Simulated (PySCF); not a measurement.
In(H2O)Me3, C3H11InO.
SMILES: `[CH3][In]([CH3])([CH3])<-[OH2]`

The closed-shell ground state was solved at several levels (PySCF, density fitting, gas phase). Isolated species at its PBE0-D3(BJ)/def2-SVP geometry, gas phase. Atoms past krypton carry effective core potentials; spin–orbit coupling is left out.

| level | basis functions | HOMO (eV) | LUMO (eV) | gap (eV) | dipole (D) |
| --- | --- | --- | --- | --- | --- |
| PBE0/pcSseg-1 (def2-TZVP on In) | 173 | -6.61 | -0.24 | 6.37 | 3.05 |
| PBE0/def2-SVPD | 203 | -6.69 | -0.64 | 6.05 | 2.90 |

Question: What might KT2/pcSseg-1 (def2-TZVP on In) (173 basis functions) give for the same quantities?

Answer: HOMO -5.53 eV, LUMO -1.17 eV, gap 4.36 eV, dipole 2.99 D.

Question: Over all these levels, which gives the widest orbital gap and which the narrowest?

Answer: PBE0/pcSseg-1 (def2-TZVP on In) (global hybrid, 25 % exact exchange) has the widest, 6.37 eV, and KT2/pcSseg-1 (def2-TZVP on In) (GGA) the narrowest, 4.36 eV. The two share the basis. From the narrowest to the widest the HOMO moves by -1.08 eV and the LUMO by +0.93 eV.

Question: How far do the dipole and the HOMO energy spread over the levels?

Answer: The dipole runs from 2.90 to 3.05 D (mean 2.98 D) and the HOMO from -6.69 to -5.53 eV.

Wall time of the runs with 16 atoms in the input: PBE0/pcSseg-1 In:def2-TZVP NMR shielding, 22 s; KT2/pcSseg-1 In:def2-TZVP NMR shielding, 25 s; TDDFT PBE0/def2-SVPD, 89 s. They ran on one thread of Arm Neoverse V2. This isn't a like-for-like benchmark. The hosts were shared, so the times are rough.
